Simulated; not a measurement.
A set of 12 reactions (carbene extrusion), with CCSD(T)/CBS values in kJ/mol:

| reaction | ΔE |
| --- | --- |
| `B[CH2][AlH][OH]` → `[CH2]` (triplet) + `[BH2][AlH][OH]` | 553.9 |
| `FCc1ccccc1` → `[CH2]` (triplet) + `Fc1ccccc1` | 429.5 |
| `F[CH]([GeH3])CCl` → `Cl[CH2][GeH3]` + `[CH]F` | 364.8 |
| `C[O][Cd][NH2]` → `[CH2]` (triplet) + `[NH2][Cd][OH]` | 367.1 |
| `CC#CS` → `C#CS` + `[CH2]` (triplet) | 456.9 |
| `C/C=C1\C=CCC1` → `C=C1C=CCC1` + `[CH2]` (triplet) | 441.1 |
| `[CH3][Ge]([OH])([OH])[OH]` → `[CH2]` (triplet) + `[OH][GeH]([OH])[OH]` | 485.5 |
| `C[O][Ga]([O]C)[O]C` → `[CH2]` (triplet) + `C[O][Ga]([OH])[O]C` | 372.0 |
| `OC[SiH2]CCl` → `[CH2]` (triplet) + `OC[SiH2]Cl` | 303.4 |
| `C[Se][Ti]([OH])([F])[Cl]` → `[CH2]` (triplet) + `[OH][Ti]([F])([Cl])[SeH]` | 434.8 |
| `C[SiH2][Se][Se]C` → `C[Se][Se][SiH3]` + `[CH2]` (triplet) | 484.6 |
| `C[SiH](Cl)CN` → `[CH2]` (triplet) + `NC[SiH2]Cl` | 486.2 |

Isolated molecules relaxed with PBE0-D4/def2-TZVP; ΔE leaves out vibrations. CCSD(T)/CBS is the MP2 limit (def2-TZVPP, def2-QZVPP) plus CCSD(T) − MP2 in def2-TZVPP, frozen cores. This one scheme is used for every species. Functionals use def2-TZVPP. Triplets are unrestricted, without spin–orbit coupling. Elements past krypton have def2 core potentials. For Cd, Ga, Ge, Se, Ti outer-core shells are correlated without core-valence functions, which leaves a few kJ/mol of doubt a bond. Scalar relativity is left out up to krypton. Each species was taken in one conformer, which may not be the lowest.

(1) Give the mean, mean absolute and largest difference (level minus CCSD(T)/CBS, kJ/mol) for: r2SCAN-D4, PBE0-D4, ωB97X-V, ωB97M-V, B2PLYP, PBE0, MP2/def2-TZVPP, CCSD/def2-TZVPP, HF/def2-QZVPP, MP2/def2-QZVPP, SCS-MP2/def2-QZVPP, HF/CBS(def2), MP2/CBS(def2), CCSD/CBS(def2). (An estimate is asked.)

The largest T1 diagnostic in the set is 0.023, for `[OH][Ti]([F])([Cl])[SeH]` (customary mark 0.02).

CCSD(T)/CBS is a level of theory with its own doubt, and the functionals carry their triple-zeta basis error, so these figures describe this set and don't rank the functionals.

## Answers

(1) Computed: 
| level | mean | mean absolute | largest |
| --- | --- | --- | --- |
| r2SCAN-D4 | -17.2 | 21.1 | -29.9 |
| PBE0-D4 | 0.6 | 4.8 | 24.2 |
| ωB97X-V | 9.9 | 9.9 | 18.5 |
| ωB97M-V | 2.6 | 3.5 | 8.9 |
| B2PLYP | -8.4 | 8.4 | -12.6 |
| PBE0 | -5.3 | 8.6 | 17.8 |
| MP2/def2-TZVPP | 4.2 | 4.9 | 20.3 |
| CCSD/def2-TZVPP | -21.8 | 21.8 | -27.2 |
| HF/def2-QZVPP | -141.6 | 141.6 | -163.1 |
| MP2/def2-QZVPP | 10.2 | 10.2 | 23.6 |
| SCS-MP2/def2-QZVPP | 9.5 | 9.5 | 12.3 |
| HF/CBS(def2) | -141.6 | 141.6 | -163.1 |
| MP2/CBS(def2) | 14.7 | 14.7 | 26.6 |
| CCSD/CBS(def2) | -11.3 | 11.3 | -14.6 |

Wall times of runs on species here (3 to 17 atoms): PBE0-D4/def2-TZVPP single point (26 runs), 0.5 to 12 s each on 2 to 4 threads, plus one NVIDIA H100 GPU for 5 of the runs; CCSD(T)/def2-QZVPP single point (4 runs), 5.5 s to 2.2 min each on 2 threads, plus one NVIDIA H100 GPU for one of the runs; MP2/def2-QZVPP single point (22 runs), 4.6 s to 2.1 min each on 2 to 4 threads, plus one NVIDIA H100 GPU for 7 of the runs; PBE0-D4/def2-TZVP vibrational analysis (20 runs), 1.9 s to 10 min each on 2 to 4 threads, plus one NVIDIA H100 GPU for 2 of the runs. They ran on various AMD EPYC, Arm Neoverse and Intel Xeon processors (where recorded). Some hosts and some GPUs were shared, so the times are rough. The program was a development build.
